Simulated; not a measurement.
This geometry of CH3AlF2 + H2 (9 atoms, charge 0, multiplicity 1) is a first-order saddle point.

All numbers below come from RKS r2SCAN/def2-SVP.

```xyz
9
Properties=species:S:1:pos:R:3
Al -0.069 -0.344 0.152
C -0.047 -0.069 2.196
H -1.053 0.081 2.615
H 0.599 -0.545 2.949
H 0.418 0.926 2.023
F 1.368 0.074 -0.566
F -1.511 0.135 -0.514
H -0.078 -2.029 0.571
H -0.055 -1.373 1.428
```

(1) Which two structures does it join? (They come from a converged band through this point; their orientation in space is the band's.)

(2) How far does it lie above each of them?

## Answers

(1) Bonds broken: Al1–C2, H8–H9. Bonds formed: Al1–H8, C2–H9. CH3AlF2 + H2 becomes AlF2H + CH4.

Image 0:

```xyz
9
Properties=species:S:1:pos:R:3
Al 0.017 -0.071 0.416
C 0.030 0.338 2.299
H -0.909 0.037 2.792
H 0.866 -0.159 2.819
H 0.150 1.421 2.470
F 1.432 -0.228 -0.447
F -1.384 -0.021 -0.487
H -0.660 -2.168 0.345
H 0.029 -2.292 0.648
```

Image 6:

```xyz
9
Properties=species:S:1:pos:R:3
Al -0.105 -0.601 -0.164
C -0.002 -0.172 2.380
H -0.928 0.397 2.518
H 0.538 -0.288 3.328
H 0.679 0.372 1.702
F 1.213 0.360 -0.520
F -1.593 0.144 -0.165
H 0.012 -2.160 -0.262
H -0.242 -1.195 2.038
```

(2) 30.1 kcal/mol above the first and 36.4 kcal/mol above the second. This is the barrier of this one path; another mechanism may lie lower. The orbitals stay closed-shell, which can raise the energy where a bond breaks towards radicals; this wasn't checked here.

Run time: 2.1 min on 2 threads of Arm Neoverse V1 (shared host), peak memory 0.14 GiB.
